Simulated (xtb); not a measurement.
xtb input:

```bash
xtb mol.xyz --gfn 2 --ohess tight --chrg 0 --uhf 2
```
mol.xyz:
```
6

B     -0.70886227     0.02494738    -0.03989099
N      0.70999455    -0.03682123     0.03464395
H     -1.29699137    -1.00673798    -0.02496096
H     -1.25082938     1.10940361     0.02522357
H      1.25318045     0.77274179     0.05149812
H      1.23920881    -0.88424612    -0.03671962
```

Q: Predict the final energy.

A: -6.03736 Eh (GFN2-xTB).
